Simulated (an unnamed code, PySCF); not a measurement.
Gas-phase reaction R1 + R2 → P1 + P2, each structure at its B3LYP-D3(BJ)/def2-SVP stationary point, reached from a drawn start (curvature not checked).
P1, C8H8 (SMILES C=Cc1ccccc1) (charge 0, multiplicity 1):
```xyz
16

C     -2.7678    -0.7475    -0.2880
C     -1.8997     0.2659    -0.1580
C     -0.4357     0.1794    -0.0302
C      0.2632    -1.0437    -0.0293
C      1.6503    -1.0746     0.0944
C      2.3769     0.1156     0.2204
C      1.7000     1.3370     0.2215
C      0.3098     1.3656     0.0974
H     -3.8403    -0.5590    -0.3752
H     -2.4513    -1.7937    -0.3127
H     -2.2976     1.2871    -0.1420
H     -0.2858    -1.9824    -0.1265
H      2.1722    -2.0347     0.0928
H      3.4648     0.0880     0.3172
H      2.2563     2.2725     0.3193
H     -0.2155     2.3246     0.0987
```
R1: C2H4 (SMILES C=C), charge 0, multiplicity 1.
R2: C6H6 (SMILES c1ccccc1), charge 0, multiplicity 1.
P2: H2 (SMILES [H][H]), charge 0, multiplicity 1.

P less R. No zero-point or thermal terms. One arrangement of each flexible species, with no search for the lowest.

Frozen-core correlation throughout.

Run with the unnamed code with Gaussian orbitals; PySCF for the D3/D4 terms. All values are computed, each at the level named.

| level | reaction energy (meV) |
|---|---|
| PBE-D3(BJ)/def2-TZVPP | 236.8 |
| BLYP/def2-TZVPP | 424.0 |
| BLYP-D3(BJ)/def2-TZVPP | 263.4 |
| B3LYP/def2-TZVPP | 442.4 |
| B3LYP-D3(BJ)/def2-TZVPP | 309.4 |
| PBE0-D4/def2-TZVPP | 284.6 |
| wB97M-V/def2-TZVPP | ? |
| SCS-MP2/cc-pVDZ | ? |
| SCS-MP2/cc-pVQZ | ? |

### Question
Fill in the missing entries.

### Answer

- wB97M-V/def2-TZVPP, reaction energy (meV): 365.6
- SCS-MP2/cc-pVDZ, reaction energy (meV): 306.9
- SCS-MP2/cc-pVQZ, reaction energy (meV): 309.2
